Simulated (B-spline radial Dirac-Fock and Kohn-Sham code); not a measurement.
**Form factor and incoherent scattering function of Er**

System: atomic erbium, configuration [Xe] 4f10 5d2 6s2 (not the ground configuration).

Input file task.json (cfg lists n, l and occupation; rrms is the nuclear radius in fm):

```json
{"items": [{
  "Z": 68,
  "q": 0,
  "cfg": [[1, 0, 2], [2, 0, 2], [2, 1, 6], [3, 0, 2], [3, 1, 6], [3, 2, 10], [4, 0, 2], [4, 1, 6], [4, 2, 10], [4, 3, 10], [5, 0, 2], [5, 1, 6], [5, 2, 2], [6, 0, 2]],
  "A": 166,
  "rrms": 5.2516,
  "do": ["scatter"],
  "s": [0.0, 0.05, 0.1, 0.15, 0.2, 0.25, 0.3, 0.35, 0.4, 0.45, 0.5, 0.6, 0.7, 0.8, 0.9, 1.0, 1.1, 1.2, 1.4, 1.6, 1.8, 2.0, 2.5, 3.0, 3.5, 4.0, 5.0, 6.0],
  "pz": [0, 0.1, 0.2, 0.3, 0.4, 0.5, 0.6, 0.8, 1.0, 1.2, 1.4, 1.6, 1.8, 2.0, 2.5, 3.0, 4.0, 5.0, 7.0, 10.0, 15.0, 20.0, 30.0, 40.0, 60.0, 100.0],
  "hv_scatter": [2000, 5000, 8047.8, 20000, 50000, 200000, 500000, 1000000]
}]}
```

Launch: `python xray_run.py task.json out`

Method: configuration-average Dirac-Fock orbitals. Computed with a B-spline atomic structure program. f₀ is the Fourier transform of the spherical electron density, S the Waller-Hartree incoherent function, and s = sin θ/λ. The electron scattering factor follows from the Mott-Bethe formula f_e = 0.023934 Å⁻¹·(Z − f₀)/s².

```tsv
s (Å⁻¹)	f₀	S	f_e (Å)
0	68.000	0.000	–
0.05	66.639	1.836	13.031
0.1	63.536	4.819	10.683
0.15	60.026	7.473	8.482
0.2	56.540	10.059	6.857
0.25	53.120	12.529	5.698
0.3	49.811	14.848	4.837
0.35	46.678	17.043	4.166
0.4	43.769	19.116	3.625
0.45	41.099	21.042	3.179
0.5	38.658	22.806	2.809
0.6	34.365	25.907	2.236
0.7	30.705	28.613	1.822
0.8	27.561	31.074	1.512
0.9	24.881	33.352	1.274
1	22.632	35.473	1.086
1.1	20.777	37.462	0.934
1.2	19.261	39.331	0.810
1.4	16.991	42.710	0.623
1.6	15.332	45.572	0.492
1.8	13.936	47.928	0.399
2	12.633	49.861	0.331
2.5	9.643	53.481	0.223
3	7.385	56.101	0.161
3.5	5.984	58.129	0.121
4	5.172	59.739	0.094
5	4.212	62.103	0.061
6	3.411	63.695	0.043
```

f₀ starts at the number of electrons, 68, and has fallen to half at s ≈ 0.61 Å⁻¹. The sum of ⟨r²⟩ over the electrons is 80.16 bohr². It fixes the forward electron scattering factor, f_e(0) = (a₀/3)Σ⟨r²⟩ = 14.140 Å.
